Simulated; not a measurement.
`[SiH3]N[SiH2][GaH2]` + CH₃NH₂ → `C[NH][GaH2]` + `[SiH3]N[SiH3]` at 700 K and 1 bar (cleavage of the Ga–Si bond).

Isolated molecules relaxed with PBE0-D4/def2-TZVP; ΔE leaves out vibrations. CCSD(T)/CBS is the MP2 limit (def2-TZVPP, def2-QZVPP) plus CCSD(T) − MP2 in def2-TZVPP, frozen cores. This one scheme is used for every species. For Ga outer-core shells are correlated without core-valence functions, which leaves a few kJ/mol of doubt a bond. Scalar relativity is left out up to krypton. Each species was taken in one conformer, which may not be the lowest.

```
              species  CCSD(T)/CBS energy (Eh)  H − E (kJ/mol)  S (J/(mol·K))
`[SiH3]N[SiH2][GaH2]`              -2561.63827           283.8          529.8
               CH₃NH₂                -95.75281           207.6          296.6
        `C[NH][GaH2]`              -2020.30020           238.5          394.5
      `[SiH3]N[SiH3]`               -637.10515           245.5          444.4
```

H − E and S are ideal-gas, rigid-rotor, harmonic terms from PBE0-D4/def2-TZVP, for one conformer and one mirror image of each species. 1 Eh = 2625.50 kJ/mol, R = 8.31446 J/(mol·K).

**Question.** By hand: ΔE, ΔH, ΔS and ΔG.

**Answer.** ΔE = (-2020.30020) + (-637.10515) − (-2561.63827) − (-95.75281) = -0.01427 Eh = -37.5 kJ/mol. Δ(H − E) = 238.5 + 245.5 − 283.8 − 207.6 = -7.4, so ΔH = -44.9 kJ/mol. ΔS = 394.5 + 444.4 − 529.8 − 296.6 = 12.5 J/(mol·K). ΔG = -44.9 − 700 × (12.5)/1000 = -53.6 kJ/mol.

**Question.** By hand: the equilibrium constant, and the temperature at which ΔG would vanish if ΔH and ΔS stayed fixed.

**Answer.** log₁₀ K = −ΔG/(RT ln 10) = 4.0. ΔH and −TΔS have one sign here, so there is no such temperature.

The number of gas molecules stays the same, so ΔS is small and ΔH decides. A doubt of 5 kJ/mol in ΔE shifts log₁₀ K by 0.4 here. Other conformers and mirror images would add mixing entropy, several J/(mol·K) or more a flexible species. Modes under 60 cm⁻¹, often nearly free rotors, make the harmonic entropy too high. These are equilibria of isolated gas molecules and say nothing of rates. Largest T1 diagnostic: 0.015 (customary marks: 0.02 for closed shells, 0.045 for open ones).

ΔS is within the doubt of such terms, so its sign, and with it that verdict, could turn.

Wall-clock times of runs on species here (7 to 12 atoms): PBE0-D4/def2-TZVPP single point (4 runs), 1.1 to 5.5 s each on 2 to 4 threads; CCSD(T)/def2-QZVPP single point, 17 s on one NVIDIA H100 GPU, with 2 threads; MP2/def2-QZVPP single point (2 runs), 4.9 to 51 s each on 2 to 4 threads; CCSD(T)/def2-TZVPP single point (4 runs), 7 s to 5.1 min each on 2 to 4 threads, plus one NVIDIA H100 GPU for one of the runs; PBE0-D4/def2-TZVP relaxation (4 runs), 4.4 s to 2.3 min each on 2 to 4 threads; PBE0-D4/def2-TZVP vibrational analysis (4 runs), 25 s to 4 min each on 2 to 4 threads. The processor was Arm Neoverse V1 (where recorded). Some hosts and some GPUs were shared, and the program was a development build.
